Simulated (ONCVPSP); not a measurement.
# LDA (Perdew-Zunger) ONCV dataset for caesium (Cs), non-relativistic all-electron reference.

```json
{
 "Element": "Cs",
 "Generator": "ONCVPSP 4.0.1",
 "Type": "optimised norm-conserving Vanderbilt (ONCV)",
 "Functional": "LDA (Perdew-Zunger)",
 "Relativity": "non-relativistic",
 "Frozen core": "[Kr] 4d10",
 "Valence charge": "9",
 "Reference configuration": "5s2 5p6 6s1",
 "Partial waves": "5s+6s: rc 3.05 bohr, ncon 5, nbas 8, qcut 3.4 1/bohr, 3 projectors, debl 1.5 Ha; 5p: rc 3.15 bohr, ncon 4, nbas 9, qcut 4 1/bohr, 2 projectors, debl 0.9 Ha; d scattering state at 0.28 Ha: rc 3.30 bohr, ncon 4, nbas 7, qcut 3.4 1/bohr, 2 projectors, debl 3 Ha",
 "Local potential": "polynomial inside 2.25 bohr (lpopt 5, dvloc0 0 Ha)",
 "Core correction": "Teter function fitted to the true core (icmod 2), fcfact 0.55"
}
```

In the d channel the program set the typed energies aside and used 0.050, 3.050 Ha.

All-electron outer shells of the reference configuration (LDA (Perdew-Zunger), non-relativistic, ld1.x):

```csv
shell,level (eV),outermost node (bohr),outermost maximum (bohr)
5s,-24.91,0.86,1.60
5p,-13.74,0.90,1.79
6s,-2.14,2.19,4.86
```

Q: Does the generator finish with these settings?

A: Yes, a potential is produced and its reference levels are reproduced.

Q: Estimate the cutoffs (Ha) at which the residual kinetic energy of the hardest occupied pseudo-wave falls to 1 and 0.1 mHa per electron.

A: 5.0 Ha and 13 Ha.

Q: What does a ghost test show?

A: No bound ghost flagged; GHOST(+) flagged for s at 154.1 eV.

Q: Which valence shell sets the plane-wave cutoff?

A: 5s: 5 Ha for 1 mHa per electron, against 4 Ha for 6s.

Q: Tests: 5s2 5p6 6s0; 5s2 5p6 6s0.5; 5s2 5p6 6s0 6p1; 5s1 5p6 6s1. Which has the largest error in its energy relative to the reference configuration, and how large is it?

A: 5s1 5p6 6s1, with -85 meV (all-electron minus pseudo) on +29.74 eV.

The ONCVPSP run behind this needed 6.8 s on one thread (processor not recorded).
